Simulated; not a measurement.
Reaction (formal exchange of groups at a C–C bond): `CCCCCCC=O` + CH₄ → `CCCCCC=O` + `CC`

Isolated molecules relaxed with PBE0-D4/def2-TZVP; ΔE leaves out vibrations. CCSD(T)/CBS is the MP2 limit (def2-TZVPP, def2-QZVPP) plus CCSD(T) − MP2 in def2-TZVPP, frozen cores. This one scheme is used for every species. Functionals use def2-TZVPP. Each species was taken in one conformer, which may not be the lowest.

```csv
species,ωB97X-V energy (Eh)
`CCCCCCC=O`,-350.43056
CH₄,-40.51649
`CCCCCC=O`,-311.11319
`CC`,-79.83112
```

(1) Work out ΔE.

Largest T1 diagnostic among the species: 0.012.

Results:

(1) ΔE = (-311.11319) + (-79.83112) − (-350.43056) − (-40.51649) = 0.00274 Eh = +7.2 kJ/mol. CCSD(T)/CBS gives +8.4 kJ/mol.

The D4 term adds +6.4 kJ/mol with B3LYP and +3.9 kJ/mol with PBE0; it sums over pairs of atoms, weighted by their polarisabilities, and B3LYP, whose exchange is more repulsive, gets the larger term. Leaving LDA and LC-ωPBE aside and taking each functional with its dispersion term where it has one, the values, not all of them listed here, spread over 3.8 kJ/mol, from B2PLYP to revPBE-D4. LDA lies +6.3 kJ/mol from PBE without D4. In def2-TZVPP, CCSD(T) changes the Hartree–Fock value by +9.9 kJ/mol (the triples alone add +1.7 kJ/mol) and MP2 changes it by +11.4 kJ/mol.

B3LYP here is the variant with VWN-RPA as its local correlation; programs differ in this.

Wall-clock times of runs on species here (5 to 22 atoms): PBE0-D4/def2-TZVPP single point (4 runs), 0.25 to 4.2 s each on 2 threads, plus one NVIDIA H100 GPU for 2 of the runs; CCSD(T)/def2-QZVPP single point (2 runs), 4.8 s to 4.8 min each on 2 threads. The processor was AMD EPYC 7R13 (where recorded). Some hosts and some GPUs were shared, so the times are rough. The program was a development build.
